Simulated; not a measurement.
One change: `OC[CH2][InH2]` becomes `C[CH2][InH2]`.

PBE0-D4/def2-TZVP geometries, multiplicity 1. Each molecule was computed in one conformer, which needn't be the lowest. `OC[CH2][InH2]` holds a close contact that its SMILES doesn't draw: In···O 2.48 Å.

Elements past krypton have def2 core potentials.

| property | `OC[CH2][InH2]` |
| --- | --- |
| HOMO energy (PBE0/def2-TZVPP) / eV | -6.98 |
| size of the dipole moment (PBE/def2-TZVPP) / D | 2.47 |
| ideal-gas entropy at 298 K and 1 bar (rigid rotor, harmonic PBE0-D4/def2-TZVP) / J/(mol·K) | 339 |
| LUMO energy (ωB97M-V/def2-TZVPP) / eV | 0.48 |
| size of the dipole moment (ωB97M-V/def2-TZVPP) / D | 2.41 |
| zero-point energy (PBE0-D4/def2-TZVP) / kJ/mol | 214.4 |

Q: What does the change do to each property? (Estimate.)

A: the program gave:
```tsv
property	`C[CH2][InH2]`	shift
HOMO energy (PBE0/def2-TZVPP) / eV	-7.08	-0.10
size of the dipole moment (PBE/def2-TZVPP) / D	0.90	-1.57
ideal-gas entropy at 298 K and 1 bar (rigid rotor, harmonic PBE0-D4/def2-TZVP) / J/(mol·K)	329	-10
LUMO energy (ωB97M-V/def2-TZVPP) / eV	-0.14	-0.62
size of the dipole moment (ωB97M-V/def2-TZVPP) / D	0.75	-1.66
zero-point energy (PBE0-D4/def2-TZVP) / kJ/mol	198.3	-16.1
```

With PBE0 the HOMO falls by 0.10 eV and the LUMO falls by 0.72 eV, so the gap narrows by about 0.62 eV. PBE moves the HOMO by -0.11 eV and ωB97M-V by -0.09 eV. The zero-point energy changes by -16.1 kJ/mol with -3 modes. Dipoles are sizes alone; their direction can turn.

Positive LUMOs are unbound, so they and the gaps depend on the basis.

Wall times of runs on species here (10 to 11 atoms): PBE0-D4/def2-TZVPP single point (2 runs), 2.2 to 2.7 s each; B97M-V/def2-TZVPP single point (2 runs), 7 to 9.5 s each; wB97M-V/def2-TZVPP single point (2 runs), 9 to 11 s each; PBE0-D4/def2-TZVP relaxation (2 runs), 39 to 64 s each; PBE0-D4/def2-TZVP vibrational analysis (2 runs), 91 s to 2.3 min each. They ran on 4 threads of Arm Neoverse V2 (where recorded). Some hosts were shared, so the times are rough. The program was a development build.
